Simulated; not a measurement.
Computed with an electronic-structure code on PBE0-D4/def2-TZVP structures; ΔE is electronic, products minus reactants. CBS: MP2 limit from def2 TZ/QZ plus the TZ coupled-cluster correction, frozen cores. For Ga outer-core shells are correlated without core-valence functions, which leaves a few kJ/mol of doubt a bond. Scalar relativity is left out up to krypton.

Reaction (redistribution): `C=[C](F)[GaH2]` + `[SiH3][SiH3]` → `[SiH3][GaH2]` + `C=C(F)[SiH3]`

```csv
species,CCSD(T)/CBS(def2) energy (Eh)
`C=[C](F)[GaH2]`,-2102.18893
`[SiH3][SiH3]`,-581.74359
`[SiH3][GaH2]`,-2215.99298
`C=C(F)[SiH3]`,-467.94240
```

Q: Work out ΔE.

A: ΔE = (-2215.99298) + (-467.94240) − (-2102.18893) − (-581.74359) = -0.00286 Eh = -7.5 kJ/mol.

Largest T1 diagnostic among the species: 0.013.

Leaving LDA and LC-ωPBE aside and taking each functional with its dispersion term where it has one, the values, not all of them listed here, spread over 4.5 kJ/mol, from ωB97M-V to revPBE-D4. In def2-TZVPP, CCSD(T) changes the Hartree–Fock value by +5.8 kJ/mol (the triples alone add +1.2 kJ/mol) and MP2 changes it by +6.1 kJ/mol.

Wall times of runs on species here (7 to 9 atoms): revPBE-D4/def2-TZVPP single point (4 runs), 1.1 to 1.9 s each; PBE0-D4/def2-TZVP vibrational analysis (4 runs), 20 s to 1.8 min each. They ran on 2 threads of Arm Neoverse V2 (where recorded). Some hosts were shared, so the times are rough. The program was a development build.
